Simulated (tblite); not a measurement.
Compound: C7H15BO.
Structure used (GFN2-xTB), in Å, numbered top down from 1:
```
atom  x, y, z in Å
C1    -1.651    2.435   -0.730
C2    -1.409    1.168    0.085
C3    -2.729    0.442    0.362
O4    -0.525    0.351   -0.667
C5     0.261   -0.563    0.074
B6     0.824   -1.814   -0.725
C7     2.271   -2.069   -0.171
C8     2.423   -1.122    1.032
C9     1.516    0.069    0.725
H10   -0.712    2.955   -0.898
H11   -2.337    3.096   -0.208
H12   -2.073    2.168   -1.695
H13   -0.940    1.440    1.044
H14   -2.556   -0.479    0.916
H15   -3.210    0.190   -0.579
H16   -3.393    1.077    0.944
H17   -0.346   -0.994    0.894
H18    0.268   -2.405   -1.559
H19    2.975   -1.769   -0.954
H20    2.533   -3.097    0.081
H21    3.456   -0.817    1.202
H22    2.066   -1.624    1.935
H23    1.986    0.725   -0.009
H24    1.290    0.656    1.616
```

Calculated harmonic vibrations of the isolated species, GFN2-xTB (tblite), most abundant isotopes, no scaling. This tight-binding method is rough: wavenumbers can miss measured ones by several per cent, in bad cases by 10 to 20. Modes of hydrogen on boron can be 10 to 20 % off. One conformer, not necessarily the lowest.

Harmonic wavenumbers (cm⁻¹): 39.4, 61.6, 91.7, 167.6, 186.8, 210.2, 212.7, 287.5, 366.1, 371.1, 421.9, 452.2, 507.0, 582.7, 617.2, 759.1, 814.0, 851.8, 876.3, 880.4, 929.4, 934.3, 951.4, 969.2, 973.5, 1008.0, 1059.7, 1078.3, 1090.0, 1126.7, 1136.9, 1154.5, 1172.8, 1174.4, 1190.7, 1236.1, 1264.0, 1269.8, 1304.3, 1315.3, 1319.2, 1327.7, 1392.4, 1404.5, 1444.1, 1475.4, 1488.8, 1489.6, 1491.6, 1501.5, 1502.5, 2700.7, 2772.2, 2848.8, 2938.9, 2966.0, 2979.6, 2987.6, 2993.7, 2996.3, 3024.2, 3036.5, 3041.8, 3042.8, 3046.8, 3052.0.

A = 3654, B = 819.8, C = 775.4 MHz; mass 126.122 u (most abundant isotopes); point group C1, symmetry number 1.

**Question.** Zero-point energy?

**Answer.** Half the sum of the wavenumbers: 45681 cm⁻¹ = 130.61 kcal/mol.

**Question.** Give the ideal-gas entropy at 298.15 K and 1 bar in the rigid-rotor, harmonic-oscillator model (classical rotation).

**Answer.** Translation 40.44, rotation 29.32, vibration 31.38: S = 101.1 cal/(mol K).

**Question.** And Cp and H(298.15 K) − H(0)?

**Answer.** Cp = 41.76 cal/(mol K), of which vibrations give 33.81 (their classical limit is 66 R = 131.2); H(298.15 K) − H(0) = 7.29 kcal/mol without the zero-point energy, 4.93 from vibrations.

**Question.** How do the functions run with temperature in this model?

**Answer.** 
```csv
T (K),S (cal/(mol K)),Cp (cal/(mol K)),H − H(0) (kcal/mol),G − H(0) (kcal/mol),ln q(vib)
100,70.4,19.3,1.34,-5.70,1.97
200,87.1,29.8,3.80,-13.61,4.75
300,101.4,42.0,7.37,-23.04,7.53
500,128.8,66.3,18.29,-46.08,13.21
800,165.7,90.7,42.18,-90.40,21.81
1000,187.2,101.4,61.45,-125.73,27.33
```

q(vib) and H(0) count from the zero-point level.

**Question.** Blend soft modes into free rotors: weight 1/[1 + (100 cm⁻¹/ν̃)⁴] for the oscillator and the rest for a rotor with moment μB/(μ + B), μ = h/(8π²ν), B = 10⁻⁴⁴ kg m². What vibrational entropy results?

**Answer.** 28.58 cal/(mol K) in place of 31.38, which changes −T·S at 298.15 K by +0.83 kcal/mol.

**Question.** Which modes carry the vibrational entropy at 298.15 K?

**Answer.** 39.4 cm⁻¹: 5.29; 61.6 cm⁻¹: 4.41; 91.7 cm⁻¹: 3.62; 167.6 cm⁻¹: 2.46; 186.8 cm⁻¹: 2.26; 210.2 cm⁻¹: 2.04 cal/(mol K); the other 60 give 11.30 together.

**Question.** What must be added to the electronic energy to get the Gibbs energy at 298.15 K and 1 bar?

**Answer.** ZPE + [H(298.15 K) − H(0)] − T·S = 130.61 + 7.29 − 30.15 = 107.75 kcal/mol.

Hindered rotation and anharmonicity are outside this model. Other conformers, if any are populated, would add a mixing term that is left out. The structure is chiral; the term R ln 2 for an equal mix with its mirror image is left out.

Cost: the GFN2-xTB harmonic vibrations run behind this (24 atoms in its input) took 1.6 s of wall time on one thread of Arm Neoverse N1. The host was shared with other jobs.
